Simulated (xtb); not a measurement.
xtb input:

```bash
xtb mol.xyz --gfn 2 --ohess tight --chrg -1 --uhf 0
```
mol.xyz:
```
7

C     -0.94482315    -0.30652995    -0.19433527
C      0.60335620    -0.07831858     0.08423651
Cl     1.03525069     1.58661361    -0.07765610
Cl     1.51256515    -1.07591527    -1.18823379
Cl     1.02194445    -0.71152898     1.68852540
Cl    -1.98654543     0.58243010     0.92346412
H     -1.19598504     0.05458521    -1.25068038
```

**Question.** What final total energy does it print?

**Answer.** -23.21619 Eh (GFN2-xTB). The starting carbanion, CHCl⁻–CCl₃, does not survive the optimisation: one C–Cl bond of the CCl₃ group breaks, so this is the energy of a complex of chloride (partial charge -0.88 e) with trichloroethylene.
